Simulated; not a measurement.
Gas-phase electronic energies from the program, PBE0-D4/def2-TZVP geometries. CBS: MP2 limit from def2 TZ/QZ plus the TZ coupled-cluster correction, frozen cores. Functionals use def2-TZVPP. For Ge outer-core shells are correlated without core-valence functions, which leaves a few kJ/mol of doubt a bond. Scalar relativity is left out up to krypton. Each species was taken in one conformer, which may not be the lowest.

Consider the redistribution: `O[SiH](F)[S][GeH3]` + `C[SiH2]C(O)F` → `F[SiH](F)[S][GeH3]` + `C[SiH2]C(O)O`.

| species | B2PLYP energy (Eh) |
| --- | --- |
| `O[SiH](F)[S][GeH3]` | -2942.31964 |
| `C[SiH2]C(O)F` | -544.80333 |
| `F[SiH](F)[S][GeH3]` | -2966.35955 |
| `C[SiH2]C(O)O` | -520.77653 |

Q: Work out ΔE.

A: ΔE = (-2966.35955) + (-520.77653) − (-2942.31964) − (-544.80333) = -0.01311 Eh = -0.36 eV. CCSD(T)/CBS gives -0.39 eV.

Largest T1 diagnostic among the species: 0.012.

In def2-TZVPP, CCSD(T) changes the Hartree–Fock value by −0.06 eV (the triples alone add −0.00 eV) and MP2 changes it by −0.08 eV.

Wall-clock times of runs on species here (9 to 13 atoms): PBE0-D4/def2-TZVPP single point (4 runs), 2.5 to 3.4 s each; CCSD(T)/def2-TZVPP single point (4 runs), 2 to 3.7 min each. They ran on 4 threads of various Arm Neoverse and Intel Xeon processors. The hosts were shared with other jobs. The program was a development build.
